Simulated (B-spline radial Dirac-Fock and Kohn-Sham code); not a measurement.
# Characteristic X-ray lines: Bh¹⁶⁺

System: bohrium as Bh¹⁶⁺ in the configuration [Rn] 5f5 (tabulated as the ground configuration, which this calculation does not bear out).

The computed values come from a radial finite-basis atomic code: Dirac-Fock energy differences between relaxed states, corrected for Breit and QED terms. A line energy is the difference of two single-hole energies; the list is a selection of electric-dipole transitions between resolved j subshells. No correlation.

| line | energy (eV) | wavelength (Å) |
| --- | --- | --- |
| Kβ2' (K-N3) | 167087.4 | 0.074203 |
| Kβ2'' (K-N2) | 166523.3 | 0.074455 |
| Kβ1 (K-M3) | 162297.0 | 0.076393 |
| Kβ3 (K-M2) | 160301.2 | 0.077345 |
| Kα1 (K-L3) | 144378.8 | 0.085874 |
| Kα2 (K-L2) | 136098.2 | 0.091099 |
| Lγ4 (L1-O3) | 33425.6 | 0.37093 |
| Lγ6 (L2-O4) | 32534.4 | 0.38109 |
| Lγ3 (L1-N3) | 32035.9 | 0.38702 |
| Lγ2 (L1-N2) | 31471.8 | 0.39395 |
| Lγ1 (L2-N4) | 31345.0 | 0.39555 |
| Lγ5 (L2-N1) | 30195.0 | 0.41061 |
